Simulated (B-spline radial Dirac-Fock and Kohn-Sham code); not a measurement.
**Electron momentum distribution of Cf³⁺: Compton profiles**

System: the Cf³⁺ ion, configuration 1s2 2s2 2p6 3s2 3p6 3d10 4s2 4p6 4d10 4f14 5s2 5p6 5d10 5f8 6s2 6p6 7s1 (an excited configuration).

Input of the calculation (task.json; shells as n, l, electrons):

```json
{"items": [{
  "Z": 98,
  "q": 3,
  "cfg": [[1, 0, 2], [2, 0, 2], [2, 1, 6], [3, 0, 2], [3, 1, 6], [3, 2, 10], [4, 0, 2], [4, 1, 6], [4, 2, 10], [4, 3, 14], [5, 0, 2], [5, 1, 6], [5, 2, 10], [5, 3, 8], [6, 0, 2], [6, 1, 6], [7, 0, 1]],
  "A": 251,
  "rrms": 5.8435,
  "do": ["scatter"],
  "s": [0.0, 0.05, 0.1, 0.15, 0.2, 0.25, 0.3, 0.35, 0.4, 0.45, 0.5, 0.6, 0.7, 0.8, 0.9, 1.0, 1.1, 1.2, 1.4, 1.6, 1.8, 2.0, 2.5, 3.0, 3.5, 4.0, 5.0, 6.0],
  "pz": [0, 0.1, 0.2, 0.3, 0.4, 0.5, 0.6, 0.8, 1.0, 1.2, 1.4, 1.6, 1.8, 2.0, 2.5, 3.0, 4.0, 5.0, 7.0, 10.0, 15.0, 20.0, 30.0, 40.0, 60.0, 100.0],
  "hv_scatter": [1000, 2000, 5000, 17479.3, 30000, 50000, 100000, 500000]
}]}
```

Command: `python xray_run.py task.json out`

These are calculated numbers from a radial B-spline solver; the model is the impulse approximation on Dirac-Fock orbitals of the configuration average with a finite nucleus. pz is in atomic units of momentum; subshell profiles are per electron, for a selection of subshells; open shells are spread over both j values by their weights.

| pz | J total | J 4p1/2 | J 4d3/2 | J 6p3/2 | J 7s1/2 |
| --- | --- | --- | --- | --- | --- |
| 0.4 | 9.474 | 0.0648 | 0.0531 | 0.369 | 0.435 |
| 0.5 | 9.165 | 0.0648 | 0.0531 | 0.359 | 0.265 |
| 0.6 | 8.884 | 0.0648 | 0.0531 | 0.344 | 0.160 |
| 0.8 | 8.367 | 0.0648 | 0.0531 | 0.297 | 0.0931 |
| 1 | 7.835 | 0.0647 | 0.0531 | 0.234 | 0.0900 |
| 1.2 | 7.287 | 0.0647 | 0.0531 | 0.169 | 0.0767 |
| 1.4 | 6.777 | 0.0646 | 0.0531 | 0.113 | 0.0521 |
| 1.6 | 6.343 | 0.0644 | 0.0531 | 0.0715 | 0.0300 |
| 1.8 | 5.985 | 0.0642 | 0.0531 | 0.0445 | 0.0164 |
| 2 | 5.684 | 0.0639 | 0.0531 | 0.0294 | 0.0100 |
| 2.5 | 5.033 | 0.0629 | 0.0530 | 0.0196 | 0.00752 |
| 3 | 4.394 | 0.0611 | 0.0527 | 0.0191 | 0.00664 |
| 4 | 3.248 | 0.0554 | 0.0512 | 0.0107 | 0.00236 |
| 5 | 2.521 | 0.0469 | 0.0480 | 0.00374 | 0.000903 |
| 7 | 1.835 | 0.0272 | 0.0361 | 0.00198 | 0.000687 |
| 10 | 1.185 | 0.00858 | 0.0158 | 0.000778 | 0.000135 |
| 15 | 0.5951 | 0.00466 | 0.00290 | 0.000214 | 8.04e-05 |
| 20 | 0.3431 | 0.00329 | 0.00219 | 0.000131 | 1.94e-05 |
| 30 | 0.1404 | 0.000495 | 0.00123 | 1.70e-05 | 9.21e-06 |
| 40 | 0.06852 | 0.000264 | 0.000401 | 1.44e-05 | 3.75e-06 |
| 60 | 0.02283 | 0.000173 | 4.02e-05 | 5.58e-06 | < 1e-6 |
| 100 | 0.005621 | 2.99e-05 | 1.13e-06 | < 1e-6 | < 1e-6 |

Q: What is the peak value J(0), and which subshell contributes most to it?

A: J(0) = 10.40. The 6p3/2 subshell gives the largest part, 14 %.

Mean momentum ⟨p⟩ by subshell (a.u.): 1s1/2 127, 2s1/2 44.8, 2p1/2 57.8, 2p3/2 44.5, 3s1/2 21.9, 3p1/2 26.1, 3p3/2 22.1, 3d3/2 26.5, 3d5/2 25.4, 4s1/2 11.8, 4p1/2 13.3, 4p3/2 11.7, 4d3/2 13.2, 4d5/2 12.7, 4f5/2 14.0, 4f7/2 13.8, 5s1/2 6.05, 5p1/2 6.53, 5p3/2 5.76, 5d3/2 5.91, 5d5/2 5.69, 5f5/2 4.79, 5f7/2 4.68, 6s1/2 2.63, 6p1/2 2.70, 6p3/2 2.27, 7s1/2 1.02.
